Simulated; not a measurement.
A set of 12 reactions (ligand exchange), with CCSD(T)/CBS values in kJ/mol:

```
                                                                                    reaction      ΔE
`[AlH2][SiH]([SiH3])[SiH3]` + `C[Si](O)(F)F` → `C[Si](F)(F)[O][AlH2]` + `[SiH3][SiH2][SiH3]`  -144.1
                                                  `O=CCBCl` + `C[SeH]` → `C[Se]BCl` + `CC=O`   -77.3
                                    `[NH2][In]([F])[SH]` + H₂S → `[NH2][In]([SH])[SH]` + H–F   -30.5
                      `FC(F)[SiH2][SiH3]` + `[NH2][AlH2]` → `[AlH2][NH][SiH2][SiH3]` + `FCF`   -80.0
                      `C[SiH2]B1N[SiH2]1` + `OB(O)[TeH]` → `C[SiH2][Te]B(O)O` + `B1N[SiH2]1`   -77.0
                                                  `CO[SiH](Cl)I` + H₂S → `CO[SiH](S)Cl` + HI    24.9
 `O=C([SiH3])O[SiH2]F` + `O[Si](F)(Cl)O[SiH3]` → `F[Si](Cl)(O[SiH3])O[SiH3]` + `O=CO[SiH2]F`  -119.8
    `O[SiH2]S[SiH2][SiH3]` + `[CH2]1[NH][AlH]1` → `[SiH3][SiH2][N]1[CH2][AlH]1` + `O[SiH2]S`    -6.3
                                                   `CC(=N)SBO` + `BCS` → `BCSBO` + `CC(=N)S`   -38.5
                                                     `OB(O)[TeH]` + NH₃ → `NB(O)[TeH]` + H₂O    19.3
                                   `[OH][Ga]([OH])[SH]` + CH₃OH → `C[O][Ga]([OH])[SH]` + H₂O     0.4
                                      `B[N](C)[ZnH]` + `N[SiH3]` → `BN[SiH3]` + `C[NH][ZnH]`    22.8
```

Isolated molecules relaxed with PBE0-D4/def2-TZVP; ΔE leaves out vibrations. CCSD(T)/CBS is the MP2 limit (def2-TZVPP, def2-QZVPP) plus CCSD(T) − MP2 in def2-TZVPP, frozen cores. This one scheme is used for every species. Functionals use def2-TZVPP. B3LYP here is the variant with VWN-RPA as its local correlation; programs differ in this. def2 core potentials past Kr. For Ga, I, In, Se, Te outer-core shells are correlated without core-valence functions, which leaves a few kJ/mol of doubt a bond. Scalar relativity is left out up to krypton. One conformer a species, not always the lowest. Close contacts that the SMILES don't draw, and that count in the energies: S···B 2.14 Å in `BCSBO`.

(1) Give the mean, mean absolute and largest difference (level minus CCSD(T)/CBS, kJ/mol) for: PBE-D4, r2SCAN-D4, PBE0-D4, B3LYP-D4, ωB97M-V, B2PLYP, PBE, PBE0, B3LYP, CCSD(T)/def2-TZVPP, HF/def2-QZVPP, MP2/def2-QZVPP, SCS-MP2/def2-QZVPP, CCSD/CBS(def2). (An estimate is asked.)

The largest T1 diagnostic in the set is 0.016, for `B[N](C)[ZnH]` (customary mark 0.02).

CCSD(T)/CBS is a level of theory with its own doubt, and the functionals carry their triple-zeta basis error, so these figures describe this set and don't rank the functionals.

Answers

(1) The calculation gave: 
```
             level  mean  mean absolute  largest
            PBE-D4   5.6            8.6     24.5
         r2SCAN-D4   2.6            4.7      8.5
           PBE0-D4   3.0            5.1     18.4
          B3LYP-D4   1.1            3.9      8.6
           ωB97M-V   1.7            3.3      7.0
            B2PLYP   0.6            4.4      9.7
               PBE   6.7            9.5     22.8
              PBE0   4.0            5.6     16.7
             B3LYP   3.0            6.9     15.6
CCSD(T)/def2-TZVPP   0.0            2.6      6.7
     HF/def2-QZVPP  -1.6           14.7     35.5
    MP2/def2-QZVPP  -3.5            4.1    -10.1
SCS-MP2/def2-QZVPP  -2.3            3.9    -11.7
    CCSD/CBS(def2)  -0.2            2.4      6.8
```

Wall-clock times of runs on species here (2 to 13 atoms): PBE-D4/def2-TZVPP single point (45 runs), 0.2 to 12 s each on 2 to 4 threads, plus one NVIDIA H100 GPU for 3 of the runs; B3LYP-D4/def2-TZVPP single point (45 runs), 0.25 to 16 s each on 2 to 4 threads, plus one NVIDIA H100 GPU for 3 of the runs; B97M-V/def2-TZVPP single point (28 runs), 0.45 to 20 s each on 2 to 4 threads; MP2/def2-QZVPP single point (31 runs), 2.7 to 39 s each on 2 to 4 threads, plus one NVIDIA H100 GPU for 5 of the runs; CCSD(T)/def2-TZVPP single point (43 runs), 0.25 s to 16 min each on 2 to 4 threads, plus one NVIDIA H100 GPU for 7 of the runs; PBE0-D4/def2-TZVP vibrational analysis (28 runs), 0.8 s to 4.9 min each on 2 to 4 threads, plus one NVIDIA H100 GPU for one of the runs. They ran on various AMD EPYC, Arm Neoverse and Intel Xeon processors (where recorded). Some hosts and some GPUs were shared, and the program was a development build.
